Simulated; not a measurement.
## Molecular dynamics of CH$_{4}$BClF$_{2}$

Input:

```yaml
crystal:
  periodic: [false, false, false]
  atoms:
    - { symbol: B, position_ang: [-0.7381, -0.2167, -0.5002] }
    - { symbol: Cl, position_ang: [-0.2382, -2.3216, -0.2998] }
    - { symbol: F, position_ang: [-0.6496, 0.0858, -1.7844] }
    - { symbol: F, position_ang: [-1.8888, -0.0148, 0.1169] }
    - { symbol: H, position_ang: [0.3879, -0.7597, 0.209] }
    - { symbol: C, position_ang: [0.6342, 0.5907, 0.4593] }
    - { symbol: H, position_ang: [1.6801, 0.4891, 0.1842] }
    - { symbol: H, position_ang: [0.3079, 1.5563, 0.0793] }
    - { symbol: H, position_ang: [0.5047, 0.5909, 1.5358] }
magnetization:
  spin_polarized: true
basis:
  gaussian: { orbitals: STO-3G }
hamiltonian:
  xc: r2scan
  dispersion: d4
md:
  timestep: 0.5
  n_steps: 150
  ensemble: nve
  temperature: 600.0
  initial_velocities: maxwell_boltzmann
  seed: 515249
```

Command:

```bash
$ dft run input.yaml --threads 1 --pin off --max-ram 2048MiB --backend cpu --events-out ev --progress --plain --runs-dir out
```

It starts from a rough guess of a transition structure, not a stationary point.

Output, in part (step lines, the closing report, with atoms numbered from 0):

```
md step     0: t =     0.00 fs  T =   600.0 K  F+E_penalty+E_count = -19497.45411855 eV  E_kin = 0.542892 eV  conserved = -19496.91122655 eV  (24 SCF iters)
md step     1: t =     0.50 fs  T =   598.9 K  F+E_penalty+E_count = -19497.45284253 eV  E_kin = 0.541907 eV  conserved = -19496.91093530 eV  (28 SCF iters)
md step     2: t =     1.00 fs  T =   576.4 K  F+E_penalty+E_count = -19497.43166017 eV  E_kin = 0.521497 eV  conserved = -19496.91016314 eV  (28 SCF iters)
md step     3: t =     1.50 fs  T =   544.6 K  F+E_penalty+E_count = -19497.40208763 eV  E_kin = 0.492785 eV  conserved = -19496.90930292 eV  (28 SCF iters)
md step     4: t =     2.00 fs  T =   517.8 K  F+E_penalty+E_count = -19497.37723112 eV  E_kin = 0.468525 eV  conserved = -19496.90870646 eV  (28 SCF iters)
md step     5: t =     2.50 fs  T =   506.0 K  F+E_penalty+E_count = -19497.36637374 eV  E_kin = 0.457852 eV  conserved = -19496.90852143 eV  (27 SCF iters)
md step     6: t =     3.00 fs  T =   512.7 K  F+E_penalty+E_count = -19497.37258000 eV  E_kin = 0.463910 eV  conserved = -19496.90867011 eV  (28 SCF iters)
md step     7: t =     3.50 fs  T =   535.7 K  F+E_penalty+E_count = -19497.39365111 eV  E_kin = 0.484674 eV  conserved = -19496.90897725 eV  (27 SCF iters)
[... lines left out ...]
Total energy: -19499.72679413 eV, -716.6017422946 hartree
Atom 0 at    -1.163364    -0.568244    -0.941142 Å, force    -0.451600    -3.154447     0.360246 eV/Å
Atom 1 at    -0.366997    -2.371370    -0.428792 Å, force    -1.007198     3.048650    -0.679058 eV/Å
Atom 2 at    -1.036945    -0.181251    -2.186172 Å, force     0.714947     0.132791     0.015217 eV/Å
Atom 3 at    -2.128271    -0.089378    -0.180005 Å, force     0.747940    -0.018214     0.309346 eV/Å
Atom 4 at     3.109778     1.473026     1.994303 Å, force    -2.382351    -1.002243    -0.495039 eV/Å
Atom 5 at     1.956206     1.299924     1.877883 Å, force     3.667996     1.595102    -0.157791 eV/Å
Atom 6 at     1.714413     0.610661     1.073264 Å, force     0.089898    -0.364091    -0.033615 eV/Å
Atom 7 at     1.596014     1.001087     2.841027 Å, force    -0.667417    -0.469922     0.740482 eV/Å
Atom 8 at     1.612034     2.300225     1.629983 Å, force    -0.712216     0.232374    -0.059789 eV/Å
Dipole moment:    -0.198727     0.572793    -0.134921 e Å
```

The steps, from the saved trajectory:

```json
{"time (fs)": "0.0", "T (K)": "600", "potential energy less start (eV)": "0.000", "conserved less start (meV/atom)": "0.00"}
{"time (fs)": "2.5", "T (K)": "506", "potential energy less start (eV)": "0.088", "conserved less start (meV/atom)": "0.30"}
{"time (fs)": "5.0", "T (K)": "649", "potential energy less start (eV)": "-0.043", "conserved less start (meV/atom)": "0.17"}
{"time (fs)": "7.5", "T (K)": "868", "potential energy less start (eV)": "-0.239", "conserved less start (meV/atom)": "0.34"}
{"time (fs)": "10.0", "T (K)": "1333", "potential energy less start (eV)": "-0.666", "conserved less start (meV/atom)": "-0.32"}
{"time (fs)": "12.5", "T (K)": "1500", "potential energy less start (eV)": "-0.811", "conserved less start (meV/atom)": "0.37"}
{"time (fs)": "15.0", "T (K)": "2197", "potential energy less start (eV)": "-1.446", "conserved less start (meV/atom)": "-0.15"}
{"time (fs)": "17.5", "T (K)": "2344", "potential energy less start (eV)": "-1.575", "conserved less start (meV/atom)": "0.36"}
{"time (fs)": "20.0", "T (K)": "2871", "potential energy less start (eV)": "-2.060", "conserved less start (meV/atom)": "-0.59"}
{"time (fs)": "22.5", "T (K)": "2830", "potential energy less start (eV)": "-2.020", "conserved less start (meV/atom)": "-0.18"}
{"time (fs)": "25.0", "T (K)": "2654", "potential energy less start (eV)": "-1.857", "conserved less start (meV/atom)": "0.13"}
{"time (fs)": "27.5", "T (K)": "2465", "potential energy less start (eV)": "-1.685", "conserved less start (meV/atom)": "0.27"}
{"time (fs)": "30.0", "T (K)": "2677", "potential energy less start (eV)": "-1.883", "conserved less start (meV/atom)": "-0.41"}
{"time (fs)": "32.5", "T (K)": "2625", "potential energy less start (eV)": "-1.836", "conserved less start (meV/atom)": "-0.40"}
{"time (fs)": "35.0", "T (K)": "2247", "potential energy less start (eV)": "-1.488", "conserved less start (meV/atom)": "0.19"}
{"time (fs)": "37.5", "T (K)": "1972", "potential energy less start (eV)": "-1.239", "conserved less start (meV/atom)": "0.25"}
{"time (fs)": "40.0", "T (K)": "2233", "potential energy less start (eV)": "-1.478", "conserved less start (meV/atom)": "-0.01"}
{"time (fs)": "42.5", "T (K)": "2960", "potential energy less start (eV)": "-2.141", "conserved less start (meV/atom)": "-0.58"}
{"time (fs)": "45.0", "T (K)": "3067", "potential energy less start (eV)": "-2.231", "conserved less start (meV/atom)": "0.17"}
{"time (fs)": "47.5", "T (K)": "3222", "potential energy less start (eV)": "-2.372", "conserved less start (meV/atom)": "0.05"}
{"time (fs)": "50.0", "T (K)": "3274", "potential energy less start (eV)": "-2.419", "conserved less start (meV/atom)": "0.08"}
{"time (fs)": "52.5", "T (K)": "3396", "potential energy less start (eV)": "-2.534", "conserved less start (meV/atom)": "-0.42"}
{"time (fs)": "55.0", "T (K)": "3042", "potential energy less start (eV)": "-2.208", "conserved less start (meV/atom)": "0.11"}
{"time (fs)": "57.5", "T (K)": "2782", "potential energy less start (eV)": "-1.974", "conserved less start (meV/atom)": "0.04"}
{"time (fs)": "60.0", "T (K)": "2426", "potential energy less start (eV)": "-1.650", "conserved less start (meV/atom)": "0.27"}
{"time (fs)": "62.5", "T (K)": "2285", "potential energy less start (eV)": "-1.527", "conserved less start (meV/atom)": "-0.20"}
{"time (fs)": "65.0", "T (K)": "2001", "potential energy less start (eV)": "-1.267", "conserved less start (meV/atom)": "0.02"}
{"time (fs)": "67.5", "T (K)": "1948", "potential energy less start (eV)": "-1.218", "conserved less start (meV/atom)": "0.12"}
{"time (fs)": "70.0", "T (K)": "2192", "potential energy less start (eV)": "-1.438", "conserved less start (meV/atom)": "0.24"}
{"time (fs)": "72.5", "T (K)": "2593", "potential energy less start (eV)": "-1.803", "conserved less start (meV/atom)": "0.12"}
{"time (fs)": "75.0", "T (K)": "3109", "potential energy less start (eV)": "-2.273", "conserved less start (meV/atom)": "-0.29"}
```

The run went to its last step. The conserved energy stayed within 0.73 meV per atom of its start (net change -0.29 meV per atom), so the integration is sound. The system heated up, since it started high on the potential surface and ran downhill. A run of 0.075 ps of so small a system gives no equilibrium averages. The orbitals stay closed-shell, which can raise the energy where a bond breaks towards radicals; this wasn't checked here. Limits of this set-up: minimal basis.

The step under study would form B1–C6, Cl2–H5 and break B1–Cl2, H5–C6. These pairs go: B1–C6 1.86 → 4.60 Å, Cl2–H5 1.76 → 5.72 Å, B1–Cl2 2.17 → 2.04 Å, H5–C6 1.40 → 1.17 Å. In the last frame they stand as before the step (other bonds may differ from the relaxed reactants and products). Also parted: B1–H5 1.44 → 5.57 Å. It ends as BClF2 + CH4. Pairs count as bonded within 1.25 times the sum of covalent radii (0.12 Å more for H–H).

Last frame:

```xyz
9
Properties=species:S:1:pos:R:3
B -1.163 -0.568 -0.941
Cl -0.367 -2.371 -0.429
F -1.037 -0.181 -2.186
F -2.128 -0.089 -0.180
H 3.110 1.473 1.994
C 1.956 1.300 1.878
H 1.714 0.611 1.073
H 1.596 1.001 2.841
H 1.612 2.300 1.630
```

The run took 4.1 min on 1 thread of AMD EPYC 9R45 96-Core Processor (Zen 5), with other jobs on the host, peak memory 0.18 GiB.
